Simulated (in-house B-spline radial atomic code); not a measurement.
Inner levels of einsteinium as electrons are removed. A shift is the extra binding of the orbital against the neutral atom ([Rn] 5f5/2(6) 5f7/2(5) 7s2). The density at the nucleus is averaged over the nuclear charge. Computed with a B-spline radial code for spherical atoms: Dirac-Hartree-Fock, jj configuration that fills j = l - 1/2 first, finite nuclei.

A number in brackets counts the electrons of a j subshell.

```
  ion               configuration  shift of 1s1/2 (eV)  radius of 1s1/2 (bohr)  Σ<r²> (bohr²)  change of density at nucleus (bohr⁻³)
Es86+           [Ne] 3s2 3p1/2(1)              8939.36                0.012192       0.073054                               -68862.9
Es87+                    [Ne] 3s2                    ?                       ?              ?                                      ?
Es88+                    [Ne] 3s1              9584.45                0.012188       0.040058                                -282748
Es89+                [He] 2s2 2p6              9888.78                0.012187         0.0228                                -476824
Es90+  [He] 2s2 2p1/2(2) 2p3/2(3)              10525.9                0.012183       0.019544                                -463186
Es91+  [He] 2s2 2p1/2(2) 2p3/2(2)              11167.9                0.012178       0.016349                                -449404
Es92+  [He] 2s2 2p1/2(2) 2p3/2(1)                    ?                       ?              ?                                      ?
Es93+           [He] 2s2 2p1/2(2)                    ?                       ?              ?                                      ?
Es94+           [He] 2s2 2p1/2(1)              13342.3                0.012157        0.00812                                -498583
Es95+                    [He] 2s2              14226.8                0.012145      0.0061486                                -578461
Es96+                    [He] 2s1              14929.1                0.012144      0.0032628                           -1.30792e+06
Es97+                         1s2              15635.9                0.012138     0.00041802                           -2.04879e+06
Es98+                         1s1              17804.4                0.012075     0.00020678                           -5.80884e+06
```

Problem. Fill in the row of Es87+.

Solution. shift of 1s1/2 (eV): 9282.11; radius of 1s1/2 (bohr): 0.012189; Σ<r²> (bohr²): 0.057528; change of density at nucleus (bohr⁻³): -91478.9.

Problem. Fill in the row of Es92+.

Solution. shift of 1s1/2 (eV): 11814.9; radius of 1s1/2 (bohr): 0.012173; Σ<r²> (bohr²): 0.013216; change of density at nucleus (bohr⁻³): -435476.

Problem. Fill in the row of Es93+.

Solution. shift of 1s1/2 (eV): 12466.8; radius of 1s1/2 (bohr): 0.012168; Σ<r²> (bohr²): 0.010141; change of density at nucleus (bohr⁻³): -421402.

Timing: 14 timed runs behind this needed 0.09 to 1.7 s of wall time each (median 0.17 s), on one thread (processor not recorded).
